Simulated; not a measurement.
Og8+, 110 electrons, occupied as [Rn] 5f14 6d9 7s1 (not the ground configuration).

Method: scalar-relativistic Kohn-Sham, LDA (Slater exchange, Perdew-Wang correlation), spin-polarised, spherical densities, finite nucleus; open shells are filled with parallel spins first (spin-orbit coupling, left out, can overturn this in heavy ions); Fermi nuclear charge, rms radius 6.14 fm (estimated from 0.836 A^(1/3) + 0.57 fm); computed with a radial shooting solver on a logarithmic mesh with Libxc functionals.

Energy parts (eV):
| part | energy |
|---|---|
| total | -1472570.33 |
| kinetic | 2053847.71 |
| electron-nucleus | -4007639.87 |
| Hartree | 501006.86 |
| exchange-correlation | -19785.04 |

Orbitals (lengths in bohr, moments of r in powers of bohr; r(max) is where P^2 peaks):
| orbital | occ. | eigenvalue (eV) | <1/r> | r(max) |
|---|---|---|---|---|
| 1s up | 1 | -222630.4 | 217.0 | 0.004494 |
| 1s down | 1 | -222630.3 | 217.0 | 0.004494 |
| 2s up | 1 | -46692.76 | 51.14 | 0.03070 |
| 2s down | 1 | -46692.66 | 51.14 | 0.03070 |
| 2p up | 3 | -33633.65 | 33.78 | 0.02961 |
| 2p down | 3 | -33633.55 | 33.78 | 0.02961 |
| 3s up | 1 | -12764.47 | 17.88 | 0.09004 |
| 3s down | 1 | -12764.40 | 17.88 | 0.09004 |
| 3p up | 3 | -9307.604 | 13.26 | 0.1007 |
| 3p down | 3 | -9307.537 | 13.26 | 0.1007 |
| 3d up | 5 | -7442.033 | 11.78 | 0.08394 |
| 3d down | 5 | -7441.950 | 11.78 | 0.08394 |
| 4s up | 1 | -3830.549 | 7.768 | 0.2001 |
| 4s down | 1 | -3830.450 | 7.768 | 0.2001 |
| 4p up | 3 | -2714.776 | 6.065 | 0.2292 |
| 4p down | 3 | -2714.677 | 6.065 | 0.2292 |
| 4d up | 5 | -2007.453 | 5.388 | 0.2325 |
| 4d down | 5 | -2007.343 | 5.388 | 0.2325 |
| 4f up | 7 | -1380.700 | 5.007 | 0.1948 |
| 4f down | 7 | -1380.595 | 5.007 | 0.1948 |
| 5s up | 1 | -1133.403 | 3.707 | 0.3960 |
| 5s down | 1 | -1133.222 | 3.707 | 0.3960 |
| 5p up | 3 | -755.2782 | 2.943 | 0.4617 |
| 5p down | 3 | -755.0900 | 2.943 | 0.4617 |
| 5d up | 5 | -491.6279 | 2.522 | 0.5062 |
| 5d down | 5 | -491.4131 | 2.523 | 0.5062 |
| 6s up | 1 | -321.3912 | 1.748 | 0.7658 |
| 6s down | 1 | -320.8732 | 1.750 | 0.7655 |
| 5f up | 7 | -254.8303 | 2.118 | 0.5452 |
| 5f down | 7 | -254.5422 | 2.120 | 0.5451 |
| 6p up | 3 | -210.3135 | 1.348 | 0.9312 |
| 6p down | 3 | -209.4455 | 1.351 | 0.9302 |
| 6d up | 5 | -131.6860 | 1.051 | 1.129 |
| 6d down | 4 | -130.4628 | 1.054 | 1.126 |
| 7s up | 1 | -117.2745 | 0.8175 | 1.538 |
| 7s down | 0 | -115.8315 | 0.8167 | 1.537 |

The highest occupied level is 7s up at -117.27 eV. Summed over all electrons, <r^2> = 39.52 bohr^2, which gives a Langevin (diamagnetic) susceptibility term of -31.3 x 10^-6 cm^3/mol.

The run behind this took 0.39 s of wall time on one thread (processor not recorded).
